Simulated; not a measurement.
All-electron atom: Ca2+ in [He] 2s2 2p5.75 3s2 3p6 3d0.25 (fractional occupations, a model configuration). Calculated with a radial shooting solver on a logarithmic mesh with Libxc functionals: Dirac Kohn-Sham, exchange-only PBE, spin-unpolarised, spherical densities, finite nucleus; open shells fill j = l - 1/2 first; Fermi nuclear charge, rms radius 3.4776 fm.

Unscreened Slater integrals over Kohn-Sham orbitals (cm^-1). Large and small components are both included. Empty in this configuration: 3d5/2.

\begin{tabular}{lr}
integral & value \\ \hline
F0(3d3/2,3d3/2) & 116870 \\
F2(3d3/2,3d3/2) & 53219 \\
F0(3d3/2,3p3/2) & 134200 \\
F2(3d3/2,3p3/2) & 61841 \\
G1(3d3/2,3p3/2) & 77162 \\
G3(3d3/2,3p3/2) & 45955 \\
F0(3d3/2,3p1/2) & 134520 \\
G1(3d3/2,3p1/2) & 77243 \\
F0(3d3/2,3s1/2) & 138640 \\
G2(3d3/2,3s1/2) & 57318 \\
F0(3d3/2,3d5/2) & 116760 \\
F2(3d3/2,3d5/2) & 53174 \\
G2(3d3/2,3d5/2) & 53160 \\
G4(3d3/2,3d5/2) & 32907 \\
F0(3p3/2,3p3/2) & 159440 \\
F2(3p3/2,3p3/2) & 79967 \\
F0(3p3/2,3p1/2) & 159920 \\
G2(3p3/2,3p1/2) & 80181 \\
F0(3p3/2,3s1/2) & 166030 \\
G1(3p3/2,3s1/2) & 110190 \\
F0(3p3/2,3d5/2) & 134050 \\
F2(3p3/2,3d5/2) & 61754 \\
G1(3p3/2,3d5/2) & 77055 \\
G3(3p3/2,3d5/2) & 45890 \\
F0(3p1/2,3p1/2) & 160410 \\
F0(3p1/2,3s1/2) & 166570 \\
G1(3p1/2,3s1/2) & 110600 \\
F0(3p1/2,3d5/2) & 134370 \\
G3(3p1/2,3d5/2) & 45904 \\
F0(3s1/2,3s1/2) & 173500 \\
F0(3s1/2,3d5/2) & 138470 \\
G2(3s1/2,3d5/2) & 57214 \\
F0(3d5/2,3d5/2) & 116650 \\
F2(3d5/2,3d5/2) & 53130 \\
F4(3d5/2,3d5/2) & 32888 \\
\end{tabular}

The run behind this took 0.11 s of wall time on one thread of Arm Neoverse N1. The host was shared with other jobs, which can slow a run.
